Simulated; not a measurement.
Consider the ligand exchange at the Al–C bond: `[AlH2][CH]1C=COC1` + `CCNC` → `CC[N](C)[AlH2]` + `C1=COCC1`.

Program: an electronic-structure code. Geometries: PBE0-D4/def2-TZVP. ΔE: electronic, gas phase. CBS: MP2 limit from def2 TZ/QZ plus the TZ coupled-cluster correction, frozen cores. Functionals use def2-TZVPP. Each species was taken in one conformer, which may not be the lowest.

CCSD(T)/CBS gives -96.1 kJ/mol.

Problem. Another level gave -83.9 kJ/mol. Which?
A. MP2/def2-TZVPP
B. HF/def2-TZVPP
C. PBE-D4/def2-TZVPP
D. CCSD/def2-TZVPP

Solution. C. PBE-D4 -83.9, MP2/def2-TZVPP -93.6, CCSD/def2-TZVPP -100.5, HF/def2-TZVPP -109.4 kJ/mol.

Largest T1 diagnostic among the species: 0.013.

In def2-TZVPP, CCSD(T) changes the Hartree–Fock value by +12.4 kJ/mol (the triples alone add +3.5 kJ/mol) and MP2 changes it by +15.8 kJ/mol.

CCSD(T)/CBS has its own doubt, a few kJ/mol and more with outer-core shells, so smaller differences from it don't rank the levels.

Wall times of runs on species here (11 to 15 atoms): PBE-D4/def2-TZVPP single point (4 runs), 1.8 to 3.6 s each; CCSD(T)/def2-TZVPP single point (4 runs), 85 s to 14 min each. They ran on 4 threads of Arm Neoverse V1 or Arm Neoverse V2 (where recorded). Some hosts were shared, and the program was a development build.
